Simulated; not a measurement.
Results of a calculation; reference values are marked as such.
Q: The table gives one normalised radial function P(r) = r R(r) of Rf+ in [Hg] 5f14 6p5 6d3 7s1 (r in bohr). Level of theory: non-relativistic Kohn-Sham, PBE, spin-polarised, spherical densities, point nucleus; open shells are filled with parallel spins first (spin-orbit coupling, left out, can overturn this in heavy ions); relativity is left out, which matters for an element this heavy (a radial shooting solver on a logarithmic mesh with Libxc functionals).

r	P
0.001485	0.0186
0.002045	0.0240
0.002816	0.0304
0.003879	0.0369
0.005341	0.0425
0.007356	0.0446
0.01013	0.0399
0.01395	0.0241
0.01921	-0.0048
0.02646	-0.0419
0.03643	-0.0695
0.05017	-0.0588
0.0691	0.0063
0.09439	0.0844
0.13	0.0827
0.179	-0.0426
0.2465	-0.1371
0.3395	-0.0115
0.4675	0.1820
0.6439	0.0922
0.8867	-0.2114
1.221	-0.2928
1.682	0.0146
2.316	0.4385
3.189	0.6215
4.392	0.4728
6.048	0.2120
8.329	0.0507
11.47	0.0053

Which n and l does it have? It may be an empty orbital.

A: n = 7, l = 0: the number of nodes gives n - l - 1 = 6, the rise at small r (about r^(l+1)) gives l, and the extent must fit the shell. The curve is that of 7s up; the table hardly tells the two spins apart. 7s up: eigenvalue -9.959 eV, 6 radial nodes at r = 0.0184, 0.0675, 0.164, 0.345, 0.712, 1.66 bohr, <r> = 3.61 bohr, 90 % of the charge inside 5.19 bohr.

Cost: the calculation behind this took 0.28 s (wall time) on one thread (processor not recorded).
